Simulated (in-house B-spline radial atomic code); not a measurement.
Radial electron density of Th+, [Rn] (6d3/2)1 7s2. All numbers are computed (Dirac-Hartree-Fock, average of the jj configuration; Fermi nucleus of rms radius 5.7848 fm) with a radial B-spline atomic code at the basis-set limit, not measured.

Columns: r (bohr), 4πr²n(r) (electrons per bohr), bar.

```
0.000355    4.641 #
0.000449     6.58 ##
0.000568     9.26 ##
0.000718    12.91 ###
0.000908    17.86 #####
 0.00115    24.49 ######
 0.00145    32.99 #########
 0.00183    43.82 ###########
 0.00232    57.44 ###############
 0.00293    73.23 ###################
 0.00371    90.91 #######################
 0.00469    108.7 ############################
 0.00592    124.2 ################################
 0.00749    134.8 ###################################
 0.00947    137.9 ####################################
   0.012    133.2 ##################################
  0.0151    125.1 ################################
  0.0191    121.1 ###############################
  0.0242    129.7 ##################################
  0.0306    150.7 #######################################
  0.0387    170.3 ############################################
  0.0489    170.2 ############################################
  0.0618    150.7 #######################################
  0.0782    139.2 ####################################
  0.0988    154.7 ########################################
   0.125      167 ###########################################
   0.158    138.8 ####################################
     0.2    103.4 ###########################
   0.252    108.9 ############################
   0.319    118.2 ###############################
   0.404    86.05 ######################
    0.51     49.3 #############
   0.645    37.42 ##########
   0.815    30.56 ########
    1.03    18.94 #####
     1.3    11.39 ###
    1.65    7.885 ##
    2.08    4.828 #
    2.63    2.451 #
    3.33    1.334 
    4.21    0.742 
    5.32   0.2986 
    6.73  0.06912 
    8.51 0.007917 
    10.8 0.0003545 
    13.6 5.909e-06
```

On this grid the curve has 4 maxima, near 0.00947, 0.0387, 0.125, 0.319 bohr.

The 6d3/2 radial function P(r) = rR(r), positive near the nucleus, with its small component Q(r) (sign convention: Q ≈ (P' + κP/r)/2c):

| r (bohr) | P | Q |
| --- | --- | --- |
| 0.00592 | 0.001015 | 0.001973 |
| 0.00947 | 0.003099 | 0.00422 |
| 0.0151 | 0.009196 | 0.00832 |
| 0.0242 | 0.02578 | 0.01458 |
| 0.0387 | 0.06258 | 0.02066 |
| 0.0618 | 0.1175 | 0.01987 |
| 0.0988 | 0.1321 | 0.006079 |
| 0.158 | -0.002818 | -0.01058 |
| 0.252 | -0.1902 | -0.007887 |
| 0.404 | -0.03789 | 0.006271 |
| 0.645 | 0.3019 | 0.005285 |
| 1.03 | 0.08864 | -0.003478 |
| 1.65 | -0.5036 | -0.004409 |
| 2.63 | -0.6531 | -0.001352 |
| 4.21 | -0.3391 | 8.991e-05 |
| 6.73 | -0.06804 | 0.0001002 |
| 10.8 | -0.003128 | 6.999e-06 |

The run behind this took 2.2 s (wall time) on one thread (processor not recorded).
